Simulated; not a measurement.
Input (B2GP-PLYP/def2-TZVPD):

Input:
```yaml
crystal:
  periodic: [false, false, false]
  atoms:
    - {symbol: Pb, position_ang: [0.01300960, 0.01244349, 0.01318078]}
    - {symbol: H, position_ang: [1.00984036, -1.03472481, -1.05222880]}
    - {symbol: H, position_ang: [-1.01715676, 1.05515155, -1.02453197]}
    - {symbol: H, position_ang: [-1.05947085, -1.04079298, 0.99593670]}
basis:
  gaussian:
    orbitals: def2-TZVPD
hamiltonian:
  xc: {name: B2GP-PLYP}
magnetization: {spin_polarized: true, initial_magnetization: 1}
correlation: {electrons: outside_noble_gas}
```

End of the output:

```
integrals: 0.04 GiB planned
779 factors; integrals over basis functions are off by at most 1.1e-3 eV
mean field: 0.31 GiB planned
mean field evaluation 1: about -5281.8397 eV, gradient 5.8e0 eV
mean field evaluation 2: about -5281.8396 eV, gradient 5.8e0 eV
mean field evaluation 4: about -5282.1323 eV, gradient 1.0e0 eV
mean field evaluation 8: about -5282.1407 eV, gradient 2.6e-2 eV
mean field evaluation 16: about -5282.1408 eV, gradient 1.7e-5 eV
mean field -5282.14076507 eV, -194.1150927528 hartree, gradient 2.5e-6 eV, S^2 0.755913; 0 other end points of the search recorded, 0 dependent functions left out
9 core orbitals not correlated
reference -5282.14087967 eV, -194.1150969642 hartree; 4, 3 occupied and 70, 71 virtual orbitals, 779 factors
second order -3.06537289 eV of doubles, -0.00000000 eV of singles
Total energy: -5283.24441391 eV, -194.1556510995 hartree
```
